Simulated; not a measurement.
All-electron atom: the bohrium ion Bh3+ in [Rn] 5f14 6d3 7p1 (not the ground configuration).

All-electron calculation, scalar-relativistic Kohn-Sham, PBE, spin-unpolarised, spherical densities, finite nucleus; Fermi nuclear charge, rms radius 5.97 fm (estimated from 0.836 A^(1/3) + 0.57 fm). Program: a radial shooting solver on a logarithmic mesh with Libxc functionals.

Energy parts (eV):
| part | energy |
|---|---|
| total | -1128657.92 |
| kinetic | 1439481.46 |
| electron-nucleus | -2955946.13 |
| Hartree | 404789.16 |
| exchange-correlation | -16982.41 |

Orbitals (lengths in bohr, moments of r in powers of bohr; r(max) is where P^2 peaks; r(90%) holds 90 % of the orbital's charge):
orbital,occ.,eigenvalue (eV),<r^4>,r(max),<r>,r(90%)
1s,2,-169897.3,8.308e-08,0.005940,0.01069,0.0202
2s,2,-33849.98,0.00001044,0.03748,0.04483,0.0707
2p,6,-26243.96,0.00001160,0.03389,0.04412,0.0725
3s,2,-8973.027,0.0003689,0.1077,0.1165,0.172
3p,6,-6928.316,0.0005119,0.1147,0.1247,0.187
3d,10,-5561.488,0.0004075,0.09467,0.1146,0.177
4s,2,-2513.524,0.006968,0.2386,0.2489,0.356
4p,6,-1850.382,0.01076,0.2632,0.2757,0.397
4d,10,-1329.563,0.01311,0.2657,0.2847,0.419
4f,14,-827.5308,0.01239,0.2251,0.2720,0.415
5s,2,-640.8891,0.1056,0.4790,0.4966,0.698
5p,6,-423.5874,0.1871,0.5430,0.5696,0.807
5d,10,-238.6766,0.3372,0.6002,0.6489,0.938
6s,2,-130.3691,2.127,0.9745,1.049,1.48
6p,6,-76.0467,5.375,1.184,1.311,1.87
5f,14,-69.1802,1.153,0.6856,0.8267,1.27
6d,3,-33.7825,23.96,1.573,1.854,2.74
7p,1,-22.3203,170.4,2.890,3.148,4.45

The highest occupied level is 7p at -22.320 eV. Summed over all electrons, <r^2> = 58.58 bohr^2, which gives a Langevin (diamagnetic) susceptibility term of -46.4 x 10^-6 cm^3/mol.

Cost: the run behind this took 0.21 s of wall time on one thread (processor not recorded).
